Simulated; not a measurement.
The gradient vanishes at this geometry of [GeH2]+.

```xyz
3

Ge     0.0008     0.0448     0.5153
H     -0.0262    -1.3703    -0.1406
H      0.0253     1.3256    -0.3746
```
Charge +1, spin multiplicity 2.

Question: A frequency calculation with B3LYP (VWN5)-D3(BJ)/def2-TZVP, unrestricted follows. What does it show?

Answer: Minimum. Modes (cm⁻¹): 821, 1959, 2057. The finite-difference Hessian keeps the D3 coordination weights fixed. At this point <S²> = 0.75.
